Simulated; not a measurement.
All-electron atom: the copper ion Cu3+ in [Ar] 3d8. Method: non-relativistic Kohn-Sham, TPSS, spin-polarised, spherical densities, point nucleus; open shells are filled with parallel spins first; meta-GGA in the generalised Kohn-Sham scheme; computed with a radial shooting solver on a logarithmic mesh with Libxc functionals.

Normalised radial functions P(r) = r R(r), r in bohr:

r,3p up,3d up,3d down
0.006428,0.0101,0.0001,0.0001
0.007247,0.0127,0.0001,0.0001
0.008171,0.0160,0.0001,0.0001
0.009213,0.0200,0.0002,0.0002
0.01039,0.0250,0.0003,0.0003
0.01171,0.0312,0.0004,0.0004
0.01321,0.0388,0.0006,0.0006
0.01489,0.0482,0.0008,0.0008
0.01679,0.0596,0.0011,0.0011
0.01893,0.0734,0.0016,0.0015
0.02134,0.0902,0.0022,0.0022
0.02406,0.1102,0.0031,0.0030
0.02713,0.1341,0.0043,0.0042
0.03035,0.1601,0.0058,0.0057
0.03421,0.1925,0.0080,0.0080
0.03858,0.2298,0.0111,0.0110
0.04349,0.2722,0.0152,0.0150
0.04904,0.3193,0.0207,0.0205
0.05529,0.3707,0.0281,0.0279
0.06234,0.4253,0.0379,0.0376
0.07029,0.4813,0.0508,0.0503
0.07925,0.5362,0.0675,0.0669
0.08936,0.5865,0.0890,0.0882
0.1007,0.6277,0.1163,0.1152
0.1136,0.6546,0.1504,0.1490
0.1281,0.6610,0.1924,0.1906
0.1444,0.6406,0.2432,0.2408
0.1628,0.5875,0.3032,0.3003
0.1836,0.4971,0.3728,0.3691
0.2053,0.3767,0.4460,0.4416
0.2315,0.2096,0.5322,0.5268
0.261,0.0074,0.6243,0.6179
0.2943,-0.2213,0.7190,0.7115
0.3318,-0.4632,0.8122,0.8034
0.3741,-0.7015,0.8991,0.8891
0.4218,-0.9171,0.9737,0.9629
0.4756,-1.0909,1.0300,1.0191
0.5363,-1.2072,1.0632,1.0526
0.6046,-1.2564,1.0696,1.0598
0.6817,-1.2364,1.0480,1.0397
0.7686,-1.1549,1.0004,0.9944
0.8667,-1.0259,0.9310,0.9281
0.9771,-0.8668,0.8445,0.8450
1.102,-0.6955,0.7458,0.7494
1.242,-0.5282,0.6396,0.6458
1.389,-0.3871,0.5380,0.5464
1.567,-0.2606,0.4317,0.4421
1.766,-0.1635,0.3331,0.3450
1.991,-0.0950,0.2464,0.2586
2.245,-0.0508,0.1737,0.1850
2.532,-0.0247,0.1158,0.1253
2.854,-0.0108,0.0722,0.0795
3.218,-0.0041,0.0417,0.0468

3p up: eigenvalue -118.58 eV, 1 radial node at r = 0.262 bohr, <r> = 0.740 bohr, 90 % of the charge inside 1.14 bohr. 3d up: eigenvalue -50.184 eV, 0 radial nodes, <r> = 0.846 bohr, 90 % of the charge inside 1.43 bohr. 3d down: eigenvalue -47.760 eV, 0 radial nodes, <r> = 0.860 bohr, 90 % of the charge inside 1.46 bohr.

Time and hardware: the run behind this took 0.12 s of wall time on one thread (processor not recorded).
